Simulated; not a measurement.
A set of 12 reactions (atomization), with CCSD(T)/CBS values in kJ/mol:

```csv
reaction,ΔE
`C[Si]1([SiH3])[BH][AlH]1` → Al• + B• + C• + 8 H• + 2 Si•,4074.5
`[OH][GaH2]` → Ga• + 3 H• + O•,1408.3
`O[SiH2][SiH2]S` → 6 H• + O• + S• + 2 Si•,3167.8
`SC1O[SiH2][SiH2]1` → C• + 6 H• + O• + S• + 2 Si•,3660.0
`B[CH2][GeH2][F]` → B• + C• + F• + Ge• + 6 H•,3408.4
`B[O][AlH][NH2]` → Al• + B• + 5 H• + N• + O•,3250.6
`S[SiH]1C[SiH2]1` → C• + 6 H• + S• + 2 Si•,3212.2
`C=CC1=C[SiH2]1` → 4 C• + 6 H• + Si•,4447.3
`CC1CC=CC1` → 6 C• + 10 H•,6756.6
`C[N](C)[Sn][OH]` → 2 C• + 7 H• + N• + O• + Sn•,4360.0
`BO` → B• + 3 H• + O•,1817.8
`FC(F)=NP` → C• + 2 F• + 2 H• + N• + P•,2480.1
```

Program: an electronic-structure code. Geometries: PBE0-D4/def2-TZVP. ΔE: electronic, gas phase. CCSD(T)/CBS is the MP2 limit (def2-TZVPP, def2-QZVPP) plus CCSD(T) − MP2 in def2-TZVPP, frozen cores. Small cases extrapolate CCSD(T) itself. DFT in def2-TZVPP. B3LYP here is the variant with VWN-RPA as its local correlation; programs differ in this. Open shells (•) are unrestricted, without spin–orbit coupling. Spin–orbit coupling would lower the free atoms: a little for Al, B, C, F, O, S, Si; clearly for Ga, Ge; strongly for Sn. Elements past krypton have def2 core potentials. Bonds to Ga, Ge, Sn are less sure, by a few kJ/mol each and by 10 to 20 or more in all where they break to atoms, as the def2 sets lack core-valence functions. Scalar relativity is left out up to krypton. Each species was taken in one conformer, which may not be the lowest. Close contacts that the SMILES don't draw, and that count in the energies: H···Al 1.90 Å in `C[Si]1([SiH3])[BH][AlH]1`.

(1) Give the mean, mean absolute and largest difference (level minus CCSD(T)/CBS, kJ/mol) for: r2SCAN-D4, PBE0-D4, B3LYP-D4, ωB97X-V, ωB97M-V, PBE0, B3LYP, HF/def2-TZVPP, MP2/def2-TZVPP, CCSD(T)/def2-TZVPP, HF/def2-QZVPP, MP2/def2-QZVPP, HF/CBS(def2), MP2/CBS(def2). (Estimate.)

The largest T1 diagnostic in the set is 0.018, for Al• (customary mark 0.045).

CCSD(T)/CBS is a level of theory with its own doubt, and the functionals carry their triple-zeta basis error, so these figures describe this set and don't rank the functionals.

Answers

(1) The program gave:
```csv
level,mean,mean absolute,largest
r2SCAN-D4,12.0,19.4,49.7
PBE0-D4,-1.0,32.0,82.9
B3LYP-D4,-3.2,16.0,32.6
ωB97X-V,14.8,17.6,51.3
ωB97M-V,9.1,16.3,47.3
PBE0,-18.6,37.1,-72.1
B3LYP,-36.7,39.7,-71.9
HF/def2-TZVPP,-957.6,957.6,-1649.4
MP2/def2-TZVPP,-45.7,45.7,-84.3
CCSD(T)/def2-TZVPP,-92.2,92.2,-139.9
HF/def2-QZVPP,-952.1,952.1,-1644.5
MP2/def2-QZVPP,9.3,21.9,48.0
HF/CBS(def2),-951.2,951.2,-1643.7
MP2/CBS(def2),46.7,46.7,93.8
```

Wall-clock times of runs on species here (5 to 16 atoms): PBE0-D4/def2-TZVPP single point (12 runs), 0.65 to 5.5 s each on 2 to 4 threads, plus one NVIDIA H100 GPU for one of the runs; wB97X-V/def2-TZVPP single point (12 runs), 2 to 13 s each on 2 to 4 threads, plus one NVIDIA H100 GPU for one of the runs; MP2/def2-QZVPP single point (10 runs), 3.2 to 39 s each on 2 to 4 threads, plus one NVIDIA H100 GPU for one of the runs; PBE0-D4/def2-TZVP vibrational analysis (10 runs), 13 s to 4.2 min each on 2 to 4 threads, plus one NVIDIA H100 GPU for one of the runs. They ran on various AMD EPYC, Arm Neoverse and Intel Xeon processors (where recorded). Some hosts and some GPUs were shared, so the times are rough. The program was a development build.
